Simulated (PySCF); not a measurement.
Geometry (Å), atoms numbered from 1 in this order:
```xyz
25

C    -2.5829   -2.7817    0.5845
C    -1.8528   -1.6007    0.1671
C    -1.2469   -0.6070   -0.1884
P    -0.4244    0.8288   -0.8201
O    -0.8881    1.2693   -2.1741
C    -0.6823    2.1083    0.4385
Si   -0.2613    3.8154   -0.2765
C     1.3359    0.3709   -0.7841
C     1.9171   -0.0918    0.5441
C     3.3530   -0.5775    0.4152
H    -1.9338   -3.4702    1.1468
H    -3.4329   -2.5097    1.2292
H    -2.9795   -3.3217   -0.2892
H    -1.7535    2.1022    0.6975
H    -0.1145    1.8949    1.3577
H     1.0675    3.7783   -0.9570
H    -0.1749    4.7870    0.8584
H    -1.3122    4.2698   -1.2253
H     1.8737    1.2470   -1.1856
H     1.4193   -0.4161   -1.5535
H     1.8750    0.7338    1.2748
H     1.2858   -0.8971    0.9568
H     3.7565   -0.9017    1.3862
H     3.4222   -1.4300   -0.2788
H     4.0099    0.2171    0.0272
```

Geometry: PBE0-D3(BJ)/def2-SVP; GIAO shifts from PySCF, gas phase, non-relativistic, averaged over equivalent atoms.

At wB97X-D/pcSseg-1 (259 basis functions, 2.3 min wall time on 1 thread of an Intel Xeon Platinum 8259CL, shared host):
```tsv
atoms	δ (ppm)
C2	106.4
C3	82.3
C8	35.7
C9	19.3
C10	17.3
C6	12.5
C1	5.0
P4	-9.5
O5	117.3
Si7	-72.4
H16/H17/H18	3.94
H11/H12/H13	1.93
H19	1.68
H20	1.40
H14	1.30
H22	1.30
H23/H24/H25	1.04
H15	0.87
H21	0.81
```

Chemical shifts δ = σref − σ; TMS for $^{13}$C (σref 184.54), $^{29}$Si (σref 352.93), $^{1}$H (σref 31.38); H3PO4 for $^{31}$P (σref 307.18); H2O for $^{17}$O (σref 333.19), all at this level.

Q: Estimate the result of repeating the calculation with PBE0/pcSseg-1.

A: 
```
      atoms  δ at PBE0/pcSseg-1  change
         C2               105.9    -0.5
         C3                82.4    +0.1
         C8                36.0    +0.3
         C9                19.8    +0.5
        C10                17.3    +0.0
         C6                12.4    -0.1
         C1                 5.2    +0.2
         P4               -10.2    -0.7
         O5               123.7    +6.4
        Si7               -74.4    -2.0
H16/H17/H18                3.95   +0.01
H11/H12/H13                1.99   +0.06
        H19                1.74   +0.06
        H20                1.42   +0.02
        H14                1.39   +0.09
        H22                1.34   +0.04
H23/H24/H25                1.04   +0.00
        H15                0.97   +0.10
        H21                0.84   +0.03
```

Chemical shifts δ = σref − σ; TMS for $^{13}$C (184.41 ppm), $^{29}$Si (351.99 ppm), $^{1}$H (31.27 ppm); H3PO4 for $^{31}$P (310.13 ppm); $^{17}$O (334.56 ppm) against H2O, all at this level.

The largest change is at O5 (P=O oxygen). Cost: 259 basis functions, 2.5 min wall time on 1 thread of an Intel Xeon Platinum 8259CL, shared host. The order of the carbon signals is the same at both levels.

Experimental scales use liquid or dissolved standards, which lie at an offset from isolated H2O (liquid H2O: subtract about 36 ppm) and H3PO4.
